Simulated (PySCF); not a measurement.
## Substituent effects on chemical shifts

Parent skeleton `[CH2:1]=[CH:2][C:3](=[CH2:4])[CH:5]=[CH2:6]`; one hydrogen on atom 2 is replaced by X. Hydrogens on one atom are averaged.

No solvent model, one computed conformer, averaged over atoms made equivalent by symmetry, fast rotation or ring inversion, non-relativistic. σ from GIAO-PBE0/pcSseg-1; GFN2-xTB geometry; PySCF 2.14.0 with density-fitted response routines.

Referencing at the same level of theory: TMS for ¹³C and ¹H.

Problem. Give δ (ppm) for X = nPr, CH2NH2, CHCl2.

Solution. 
| X | SMILES | C1 | C2 | C3 | C4 | C5 | C6 | H(C1) | H(C4) | H(C5) |
| --- | --- | --- | --- | --- | --- | --- | --- | --- | --- | --- |
| nPr | C=CC(=C)C(=C)CCC | 120.4 | 156.5 | 158.9 | 121.2 | 147.9 | 125.1 | 5.29 | 5.33 | 6.78 |
| CH2NH2 | C=CC(=C)C(=C)CN | 117.7 | 158.9 | 160.5 | 123.5 | 145.6 | 125.1 | 5.56 | 5.26 | 6.65 |
| CHCl2 | C=CC(=C)C(=C)C(Cl)Cl | 132.1 | 162.2 | 155.6 | 128.1 | 144.4 | 126.8 | 6.22 | 5.50 | 6.65 |

Problem. Which position responds most, and to which substituents?

Solution. C1: from 117.7 ppm with CH2NH2 to 132.1 ppm with CHCl2.

Run times: 3 timed runs behind this (PBE0/pcSseg-1 NMR shielding; inputs of 17 to 23 atoms) needed 27 to 76 s of wall time each, on one thread of Arm Neoverse V1 (where recorded). Some hosts were shared with other jobs, which can slow a run.
